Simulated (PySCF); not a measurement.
## Checking a proposed structure

A compound C$_{6}$H$_{10}$O gives the data below (simulated from a calculation) and was assigned the structure `C=C/C(=C/C)OC`.

¹³C{¹H} NMR (computed): δ 141.5 (CH), 140.2 (CH), 134.1 (CH), 124.7 (CH2), 75.5 (CH2), 61.1 (CH3).

¹H NMR (400 MHz, computed): δ 6.54 (m, 1H), 6.12 (m, 1H), 5.99 (m, 1H), 5.44 (m, 1H), 5.43 (m, 1H), 4.37 (d, 2H), 3.53 (s, 3H).

No solvent, rapidly exchanging positions averaged, a single conformation, relativity neglected. GIAO PBE0/pcSseg-1 shieldings; geometry from GFN2-xTB; PySCF 2.14.0 with density-fitted response routines.

Shifts are taken against calculated references (same method and geometry level): ¹H (31.72 ppm), ¹³C (186.93 ppm) against TMS.

Task: Compare with the shifts computed for the proposed structure, pairing carbons in order of shift.

Result: Mapped SMILES: `[CH2:1]=[CH:2]/[C:3](=[CH:4]/[CH3:5])[O:6][CH3:7]` (H(Xn): hydrogen on atom n).

```csv
atom,computed for proposal,given list,difference
C3,164.5,141.5,+23.0
C2,139.2,140.2,-1.0
C4,127.0,134.1,-7.1
C1,119.2,124.7,-5.5
C7,59.5,75.5,-16.0
C5,14.5,61.1,-46.6
```

The rms difference is 22.5 ppm and the largest -46.6 ppm at C5 (allylic methyl carbon). The carbon types in order of shift don't match either: C, CH, CH, CH2, CH3, CH3 for the proposal against CH, CH, CH, CH2, CH2, CH3 in the data. The proposal doesn't fit.

Task: Which isomer fits?

Result: `C=C/C=C\COC`.

- Carbon types of the structure: 3 × CH, 2 × CH2, 1 × CH3, which accounts for all hydrogens.
- δC 141.5, 140.2, 134.1: alkene CH; as expected for a trigonal carbon in a double bond.
- δC 124.7: terminal =CH2 carbon; the olefinic region.
- δC 75.5: allylic sp3 CH2 bonded to O; deshielded by the electronegative neighbour.
- δC 61.1: methyl carbon bonded to O; the inductive effect lowers its shielding.

Other isomers checked: C[C@H]1C=COCC1 (rms 52.7 ppm); C1C[C@H]2CC[C@@H]1O2 (rms 69.2 ppm).

This is the structure that produced the data.

Shifts are as computed. Against solution values, carbons near 30 ppm lie about +3 ppm off and those near 130 ppm about +5 ppm. Of 1211 compounds with measured shifts, 218 miss one by over three times the rms of a fit or turn the order of signals round; such compounds aren't used in these exercises. Multiplicities follow the n + 1 count of equivalent neighbours, as no J values were calculated; m marks all less simple cases, F and P coupling included.

Time and hardware: 4 timed runs behind this (PBE0/pcSseg-1 NMR shielding; inputs of 17 atoms) took 18 to 33 s of wall time each, on one thread of Arm Neoverse V1 (where recorded). Some hosts were shared with other jobs.
